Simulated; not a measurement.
Results of a calculation; reference values are marked as such.
Correlation energies from several functionals, in hartree. Species: Rf2+ [Rn] 5f14 7s2; Rn [Rn]; Sn4+ [Kr] 4d10; Hg2+ [Xe] 4f14 5d10. Level of theory: non-relativistic Kohn-Sham, exchange-only LDA, spin-polarised, spherical densities, point nucleus (a radial shooting solver on a logarithmic mesh with Libxc functionals). Every spin shell is full or empty, so the densities are truly spherical. Functionals are evaluated on that one density, not self-consistently.

functional     Rf2+       Rn     Sn4+     Hg2+
PW92        -11.117  -8.9884  -4.5785  -8.2402
Wigner      -5.5501  -4.6449  -2.4906  -4.2431
Chachiyo    -11.008  -8.8918  -4.5206  -8.1508
AM05        -10.535  -8.4778  -4.2701  -7.7684
OP (B88)    -5.6225  -4.5770  -2.3531  -4.2125
TPSS        -6.6873  -5.3168  -2.5462  -4.8511
revTPSS     -6.7348  -5.3626  -2.5728  -4.8897
SCAN        -6.7675  -5.3452  -2.5180  -4.8763
B95         -8.3963  -6.6031  -3.1213  -6.0246
Tao-Mo      -6.5726  -5.2000  -2.4595  -4.7460

Cost: 4 timed runs behind this needed 0.19 to 0.33 s of wall time each, on one thread (processor not recorded).
